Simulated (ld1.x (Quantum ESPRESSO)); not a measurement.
Pseudopotential generation for copper: TM, BLYP, scalar-relativistic.

ld1.x (Quantum ESPRESSO) 7.5 was run on this input:

```
&input
   title='Cu', zed=29., rel=1, dft='BLYP', iswitch=3,
   config='[Ar] 3d10 4s1 4p0',
   nld=3, rlderiv=3.70, eminld=-2.0, emaxld=5.0, deld=0.02
 /
 &inputp
   pseudotype=2, tm=.true., lloc=0,
   nlcc=.true., rcore=1.05,
   file_pseudopw='Cu.UPF', file_wfcaegen='ae.wfc', file_wfcncgen='nc.wfc', file_beta='beta', file_chi='chi'
 /
3
4P  2  1   0.00   0.00  3.40  3.40  0.0
3D  3  2  10.00   0.00  1.40  1.40  0.0
4S  1  0   1.00   0.00  2.00  2.00  0.0
 &test
   configts(1)='3d10 4s1 4p0'
 /
```

Command:

```bash
ld1.x < Cu.in > Cu.out
```

The program printed (shortened: banner, matrices, multipoles, cross overlaps and the repeated all-electron block are left out):

```
Program LD1 v.7.5
     --------------------------- All-electron run ----------------------------

     Cu
     scalar relativistic calculation

     atomic number is 29.00
     dft =BLYP   lsd =0 sic =0 latt =0  beta=0.20 tr2=1.0E-14
     Exchange-correlation= BLYP
                           (   1   3   1   3   0   0   0)
     mesh =1199 r(mesh) = 100.25372 a.u. xmin = -7.00 dx = 0.01250
     1 Ry =  13.60569312 eV, c = 137.03599908

     n l     nl                  e(Ry)          e(Ha)          e(eV)
     1 0     1S 1( 2.00)      -650.7437      -325.3719     -8853.8191
     2 0     2S 1( 2.00)       -78.1070       -39.0535     -1062.6995
     2 1     2P 1( 6.00)       -67.4305       -33.7152      -917.4383
     3 0     3S 1( 2.00)        -8.4153        -4.2077      -114.4961
     3 1     3P 1( 6.00)        -5.2934        -2.6467       -72.0205
     3 2     3D 1(10.00)        -0.3681        -0.1840        -5.0076
     4 0     4S 1( 1.00)        -0.3418        -0.1709        -4.6507
     4 1     4P 1( 0.00)        -0.0529        -0.0265        -0.7204

     final scf error:  8.6E-15 reached in  39 iterations

     Etot =   -3310.422020 Ry,   -1655.211010 Ha,  -45040.586109 eV

     Ekin =    3359.841723 Ry,    1679.920861 Ha,   45712.975423 eV
     Encl =   -7970.068484 Ry,   -3985.034242 Ha, -108438.305958 eV
     Eh   =    1435.588578 Ry,     717.794289 Ha,   19532.177645 eV
     Exc  =    -135.783837 Ry,     -67.891919 Ha,   -1847.433219 eV

     normalization and overlap integrals

     s(1S/1S) =  1.000000  <r> =   0.0521  <r2> =    0.0037  r(max) =   0.0341
     s(2S/2S) =  1.000000  <r> =   0.2352  <r2> =    0.0653  r(max) =   0.1960
     s(2P/2P) =  1.000000  <r> =   0.2064  <r2> =    0.0523  r(max) =   0.1585
     s(3S/3S) =  1.000000  <r> =   0.7119  <r2> =    0.5864  r(max) =   0.6112
     s(3P/3P) =  1.000000  <r> =   0.7493  <r2> =    0.6651  r(max) =   0.6189
     s(3D/3D) =  1.000000  <r> =   1.0497  <r2> =    1.5847  r(max) =   0.6036
     s(4S/4S) =  1.000000  <r> =   2.9286  <r2> =   10.1594  r(max) =   2.2710
     s(4P/4P) =  1.000000  <r> =   5.2329  <r2> =   34.3368  r(max) =   3.6517

     ------------------------ End of All-electron run ------------------------

     --------------------- Generating NC pseudopotential ---------------------

      Generating local pot.: lloc=0, matching radius rcloc =   2.0000

      Computing core charge for nlcc:

       r > 1.06 : true rho core
       r < 1.06 : rho core = a sin(br)/r    a=   8.53  b=   2.48

      Integrated core pseudo-charge :   4.95

      Wfc   4P  rcut= 3.430  Using Troullier-Martins method

      Wfc   3D  rcut= 1.395  Using Troullier-Martins method

     ------------------- End of pseudopotential generation -------------------

     Computing logarithmic derivative in   3.72093
     Computing logarithmic derivative in   3.72093
     Computing the partial wave expansion
       no projector for channel:   0
     R is outside the sphere for l=    1 j= 0.00
     R is outside the sphere for l=    2 j= 0.00

     ---------------------- Testing the pseudopotential ----------------------

     Cu
     scalar relativistic calculation

     atomic number is 29.00   valence charge is 11.00
     dft =BLYP   lsd =0 sic =0 latt =0  beta=0.20 tr2=1.0E-14
     mesh =1199 r(mesh) = 100.25372 xmin = -7.00 dx = 0.01250

     n l     nl             e AE (Ry)        e PS (Ry)    De AE-PS (Ry)
     3 2     3D   1(10.00)       -0.36805       -0.36806        0.00000
     1 0     4S   1( 1.00)       -0.34182       -0.34182        0.00000
     2 1     4P   1( 0.00)       -0.05295       -0.05295       -0.00000

     eps = 9.2E-15  iter = 10

     Etot =   -3310.422020 Ry,   -1655.211010 Ha,  -45040.586109 eV
     Etotps =  -104.555960 Ry,     -52.277980 Ha,   -1422.556311 eV

     Ekin =     138.450943 Ry,      69.225472 Ha,    1883.721048 eV
     Encl =    -151.889180 Ry,     -75.944590 Ha,   -2066.557569 eV
     Ehrt =      96.268255 Ry,      48.134127 Ha,    1309.796328 eV
     Ecxc =     -27.000698 Ry,     -13.500349 Ha,    -367.363206 eV
     (Ecc =      -7.077394 Ry,      -3.538697 Ha,     -96.292853 eV)
     Epseu=    -160.385281 Ry,     -80.192640 Ha,   -2182.152912 eV

     ---------------------- End of pseudopotential test ----------------------
```

Generation and configuration tests took about 1.4 s on one core of a shared server CPU.

Transferability test of the new file with ld1.x, input:

```
&input
   title='Cu', zed=29., rel=1, dft='BLYP', iswitch=2,
   config='[Ar] 3d10 4s1 4p0'
 /
 &test
   file_pseudo='Cu.UPF', nconf=8,
   configts(1)='3d10 4s1 4p0',
   configts(2)='3d10 4s0 4p0',
   configts(3)='3d9 4s0 4p0',
   configts(4)='3d8 4s0 4p0',
   configts(5)='3d9 4s1 4p0',
   configts(6)='3d9 4s1 4p1',
   configts(7)='3d10 4s0 4p1',
   configts(8)='3d7 4s0 4p0'
 /
```

```bash
ld1.x < Cu.test.in > Cu.test.out
```

Pseudopotential blocks of its output, shortened (energy terms left out; the distinct warnings before each block abridged to one line each):

```
     ---------------------- Testing the pseudopotential ----------------------

     n l     nl             e AE (Ry)        e PS (Ry)    De AE-PS (Ry)
     3 2     3D   1(10.00)       -0.36805       -0.36806        0.00000
     1 0     4S   1( 1.00)       -0.34182       -0.34182        0.00000
     2 1     4P   1( 0.00)       -0.05295       -0.05295        0.00000

     eps = 6.9E-15  iter = 11

     Etot =   -3310.422020 Ry,   -1655.211010 Ha,  -45040.586109 eV
     Etotps =  -104.555960 Ry,     -52.277980 Ha,   -1422.556312 eV

     ---------------------- End of pseudopotential test ----------------------

          ---------------------- Testing the pseudopotential ----------------------

     n l     nl             e AE (Ry)        e PS (Ry)    De AE-PS (Ry)
     3 2     3D   1(10.00)       -1.00852       -1.00437       -0.00415
     1 0     4S   1( 0.00)       -0.89020       -0.89249        0.00229
     2 1     4P   1( 0.00)       -0.49609       -0.49816        0.00207

     eps = 1.3E-15  iter =  9

     Etot =   -3309.813696 Ry,   -1654.906848 Ha,  -45032.309446 eV
     Etotps =  -103.946597 Ry,     -51.973299 Ha,   -1414.265500 eV
     dEtot_ae =       0.608324 Ry
     dEtot_ps =       0.609363 Ry,   Delta E=      -0.001040 Ry

     ---------------------- End of pseudopotential test ----------------------

          ---------------------- Testing the pseudopotential ----------------------

     n l     nl             e AE (Ry)        e PS (Ry)    De AE-PS (Ry)
     3 2     3D   1( 9.00)       -2.17980       -2.21891        0.03911  !
     1 0     4S   1( 0.00)       -1.66500       -1.66759        0.00259
     2 1     4P   1( 0.00)       -1.15239       -1.15611        0.00371

     eps = 7.9E-15  iter = 14

     Etot =   -3308.242251 Ry,   -1654.121126 Ha,  -45010.928846 eV
     Etotps =  -102.361379 Ry,     -51.180690 Ha,   -1392.697511 eV
     dEtot_ae =       2.179769 Ry
     dEtot_ps =       2.194581 Ry,   Delta E=      -0.014813 Ry

     ---------------------- End of pseudopotential test ----------------------

          ---------------------- Testing the pseudopotential ----------------------

     n l     nl             e AE (Ry)        e PS (Ry)    De AE-PS (Ry)
     3 2     3D   1( 8.00)       -3.59421       -3.71371        0.11950  !
     1 0     4S   1( 0.00)       -2.56690       -2.58202        0.01511  !
     2 1     4P   1( 0.00)       -1.94922       -1.96137        0.01216  !

     eps = 2.6E-15  iter = 16

     Etot =   -3305.373676 Ry,   -1652.686838 Ha,  -44971.899894 eV
     Etotps =   -99.415413 Ry,     -49.707706 Ha,   -1352.615598 eV
     dEtot_ae =       5.048344 Ry
     dEtot_ps =       5.140548 Ry,   Delta E=      -0.092204 Ry

     ---------------------- End of pseudopotential test ----------------------

          ---------------------- Testing the pseudopotential ----------------------

     n l     nl             e AE (Ry)        e PS (Ry)    De AE-PS (Ry)
     3 2     3D   1( 9.00)       -1.38342       -1.41967        0.03625  !
     1 0     4S   1( 1.00)       -1.00793       -1.00588       -0.00204
     2 1     4P   1( 0.00)       -0.57280       -0.57175       -0.00105

     eps = 2.0E-15  iter = 10

     Etot =   -3309.573213 Ry,   -1654.786606 Ha,  -45029.037498 eV
     Etotps =  -103.692356 Ry,     -51.846178 Ha,   -1410.806375 eV
     dEtot_ae =       0.848807 Ry
     dEtot_ps =       0.863604 Ry,   Delta E=      -0.014797 Ry

     ---------------------- End of pseudopotential test ----------------------

          ---------------------- Testing the pseudopotential ----------------------

     n l     nl             e AE (Ry)        e PS (Ry)    De AE-PS (Ry)
     3 2     3D   1( 9.00)       -0.84449       -0.88185        0.03735  !
     1 0     4S   1( 1.00)       -0.52424       -0.52191       -0.00233
     2 1     4P   1( 1.00)       -0.15090       -0.14994       -0.00095

     eps = 8.3E-15  iter = 23

     Etot =   -3309.925037 Ry,   -1654.962518 Ha,  -45033.824308 eV
     Etotps =  -104.042967 Ry,     -52.021483 Ha,   -1415.576678 eV
     dEtot_ae =       0.496983 Ry
     dEtot_ps =       0.512994 Ry,   Delta E=      -0.016010 Ry

     ---------------------- End of pseudopotential test ----------------------

          ---------------------- Testing the pseudopotential ----------------------

     n l     nl             e AE (Ry)        e PS (Ry)    De AE-PS (Ry)
     3 2     3D   1(10.00)       -0.52094       -0.51807       -0.00287
     1 0     4S   1( 0.00)       -0.44968       -0.45003        0.00035
     2 1     4P   1( 1.00)       -0.12338       -0.12356        0.00018

     eps = 2.8E-17  iter = 10

     Etot =   -3310.114047 Ry,   -1655.057024 Ha,  -45036.395931 eV
     Etotps =  -104.247820 Ry,     -52.123910 Ha,   -1418.363844 eV
     dEtot_ae =       0.307972 Ry
     dEtot_ps =       0.308141 Ry,   Delta E=      -0.000168 Ry

     ---------------------- End of pseudopotential test ----------------------

          Warning: n=3, l=2 expected 0 nodes, found 1
     ---------------------- Testing the pseudopotential ----------------------

     n l     nl             e AE (Ry)        e PS (Ry)    De AE-PS (Ry)
     3 2     3D   1( 7.00)       -5.21063       -5.42089        0.21026  !
     1 0     4S   1( 0.00)       -3.57618       -3.61978        0.04360  !
     2 1     4P   1( 0.00)       -2.86423       -2.88598        0.02175  !

     eps = 2.1E-15  iter = 18

     Etot =   -3300.987185 Ry,   -1650.493593 Ha,  -44912.218648 eV
     Etotps =   -94.863290 Ry,     -47.431645 Ha,   -1290.680807 eV
     dEtot_ae =       9.434834 Ry
     dEtot_ps =       9.692671 Ry,   Delta E=      -0.257837 Ry

     ---------------------- End of pseudopotential test ----------------------
```
